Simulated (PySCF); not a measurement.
Input and output

Th(NC)4 (singlet). PySCF 2.14.0, RKS PBE0, Th Stuttgart RSC 1997 with ECP60, N def2-SVP, C def2-SVP; non-relativistic Hamiltonian with scalar-relativistic core potentials where named; density fitting; no spin-orbit coupling. Purpose: singlet excitations, Tamm-Dancoff PBE0.

```python
mol = gto.M(atom='''
Th     0.00000     0.00000    -0.00000
N      1.31765     1.31765     1.31765
C      2.01217     2.01217     2.01217
N     -1.31765    -1.31765     1.31765
C     -2.01217    -2.01217     2.01217
N      1.31765    -1.31765    -1.31765
C      2.01217    -2.01217    -2.01217
N     -1.31765     1.31765    -1.31765
C     -2.01217     2.01217    -2.01217''',
    basis={'Th': 'Stuttgart RSC 1997', 'N': 'def2-SVP', 'C': 'def2-SVP'},
    ecp={'Th': 'Stuttgart RSC 1997'},
    charge=0, spin=0)
mf = dft.RKS(mol, xc='PBE0')
mf.grids.atom_grid = (50, 194)  # f atoms: unpruned, at least (60, 302)
mf = mf.density_fit()  # fitting sets: Th AutoAux, N def2-universal-JKFIT, C def2-universal-JKFIT
mf.conv_tol = 1e-08; mf.max_cycle = 55
mf.kernel(dm0)  # dm0: converged density of the relaxed state
td = mf.TDA(); td.nstates = 8; td.kernel()
```

Run from Python with OMP_NUM_THREADS=4; the lines above give its settings. Where DIIS fails, smearing, a level shift and second-order steps follow.
It took 2 min on 4 threads of Arm Neoverse V2 (shared host), from an already converged density.

(1) Where do the frontier levels lie, over both spins?

(2) What are the Mulliken charges and spins?

(3) Which singlet excitations follow (Tamm-Dancoff, 8 states)?

The geometry was relaxed with PBE (Th Stuttgart RSC 1997 with ECP60, N def2-SVP, C def2-SVP).

Results:

(1) HOMO -9.41 eV, LUMO -3.14 eV. 

(2) 
```csv
atom,charge (e),spin (e)
Th1,1.760,0.000
N2,-0.406,0.000
C3,-0.034,0.000
N4,-0.406,0.000
C5,-0.034,0.000
N6,-0.406,0.000
C7,-0.034,0.000
N8,-0.406,0.000
C9,-0.034,0.000
```

(3) 
```csv
state,eV,oscillator strength
1,5.24,0.0000
2,5.24,0.0000
3,5.24,0.0000
4,5.24,0.0204
5,5.24,0.0204
6,5.24,0.0204
7,5.25,0.0080
8,5.25,0.0080
```
Functionals without range separation put charge-transfer states too low; the basis has no diffuse functions.
